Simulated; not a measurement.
An input meant for [Cr(NCSe)4]2- (CrC₄Se₄N₄²⁻) (charge -2, quintet).

```yaml
crystal:
  periodic: [false, false, false]
  atoms:
    - {symbol: Cr, position_ang: [-0.003797, 0.004459, -0.008140]}
    - {symbol: N, position_ang: [0.531854, -1.204076, 1.477610]}
    - {symbol: C, position_ang: [0.856090, -1.920809, 2.374106]}
    - {symbol: Se, position_ang: [1.339197, -2.990749, 3.712206]}
    - {symbol: N, position_ang: [1.699055, 1.009056, 0.206390]}
    - {symbol: C, position_ang: [2.726179, 1.599355, 0.344678]}
    - {symbol: Se, position_ang: [4.258991, 2.480979, 0.549642]}
    - {symbol: N, position_ang: [-0.546946, 1.225994, -1.480449]}
    - {symbol: C, position_ang: [-0.877547, 1.960796, -2.359840]}
    - {symbol: Se, position_ang: [-1.370810, 3.057910, -3.672141]}
    - {symbol: N, position_ang: [-1.695676, -1.017137, -0.228891]}
    - {symbol: C, position_ang: [-2.705028, -1.638957, -0.359685]}
    - {symbol: Se, position_ang: [-4.211571, -2.566819, -0.555477]}
basis:
  gaussian: {orbitals: cc-pVTZ-PP, fitting: {mean_field: cc-pVTZ-jkfit}}
total_charge: -2
magnetization: {spin_polarized: true, initial_magnetization: 4}
hamiltonian: {xc: {name: rPW86-PBE}, dispersion: d4}
scf: {omitted_lower_state_checks: [starts]}
```

```sh
$ dft run in.yaml --threads 2 --pin off --events-out ev --progress --plain --max-ram 22528MiB --backend cpu
```

Output, abridged:

```
Functional definition: rPW86-PBE
Error: [file] the basis set cc-pVTZ-PP has no functions for Cr
```

What is wrong with this run?

The basis set is misnamed or doesn't suit the job. The input was rejected before any iteration.

Cost: the calculation behind this (13 atoms in its input) lasted 0.1 s of wall time on 2 threads of AMD EPYC 7R13. The host was shared, so the time is rough. The program was a development build.
